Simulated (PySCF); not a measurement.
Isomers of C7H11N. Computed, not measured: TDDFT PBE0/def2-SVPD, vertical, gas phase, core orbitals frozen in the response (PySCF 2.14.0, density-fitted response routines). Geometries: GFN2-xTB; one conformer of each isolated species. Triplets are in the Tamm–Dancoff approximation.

A. `C(#N)/C=C\C(C)(C)C`
B. `C(/C=C)(CN)=C\C=C`
C. `N#CC1CCCCC1`
D. `C=N[C@@]12CCC[C@@H]1C2`

Lowest singlet levels (six at most, fewer where fewer were computed) with oscillator strengths:

1. 208 nm (f 0.291); 204 nm (f 0.000); 186 nm (f 0.001); 183 nm (f 0.006); 174 nm (f 0.019); 172 nm (f 0.001); T1 3.59 eV
2. 160 nm (f 0.000); 155 nm (f 0.004); 154 nm (f 0.003); 150 nm (f 0.007); 150 nm (f 0.000); 145 nm (f 0.022); T1 6.46 eV
3. 255 nm (f 0.003); 195 nm (f 0.354); 184 nm (f 0.015); 179 nm (f 0.023); 176 nm (f 0.018); 172 nm (f 0.011); T1 4.04 eV
4. 282 nm (f 0.145); 258 nm (f 0.792); 211 nm (f 0.009); 207 nm (f 0.022); 198 nm (f 0.005); 196 nm (f 0.018); T1 2.49 eV

Question: Which spectrum belongs to which structure?

Answer: 1 = A, 2 = C, 3 = D, 4 = B.
- A: S1 at 5.96 eV, HOMO→LUMO (92%); Löwdin shares by element: HOMO carbon 62% or more, nitrogen 18% (atoms not listed hold the other 19%); LUMO carbon 66% or more, nitrogen 16% (atoms not listed hold the other 18%); HOMO -7.95 and LUMO -1.50 eV.
- B: S1 at 4.40 eV, HOMO-1→LUMO (63%), HOMO→LUMO (36%); Löwdin shares by element: HOMO carbon 65% or more (atoms not listed hold the other 35%); LUMO carbon 64% or more (atoms not listed hold the other 36%); HOMO -6.17 and LUMO -1.38 eV.
- C: S1 at 7.76 eV, HOMO→LUMO (38%), HOMO→LUMO+1 (11%), HOMO-1→LUMO+2 (10%); Löwdin shares by element: HOMO (one of a set within 0.03 eV) carbon 33% or more, nitrogen 12% (atoms not listed hold the other 56%); LUMO hydrogen 31% or more, carbon 10% or more (atoms not listed hold the other 59%); HOMO -8.81 and LUMO 0.36 eV; point group Cs, 2 of its 6 listed states under f = 0.0005.
- D: S1 at 4.86 eV, HOMO→LUMO (90%); Löwdin shares by element: HOMO nitrogen 48%, carbon 29% or more (atoms not listed hold the other 23%); LUMO carbon 37% or more, nitrogen 34%, hydrogen 15% or more (atoms not listed hold the other 15%); HOMO -6.91 and LUMO -0.15 eV.

Time and hardware: 4 timed runs behind this (TDDFT PBE0/def2-SVPD; inputs of 19 atoms) took 30 s to 1.7 min of wall time each, on one thread of AMD EPYC 9R14 or Intel Xeon Platinum 8375C (where recorded). Some hosts were shared with other jobs, which can slow a run.
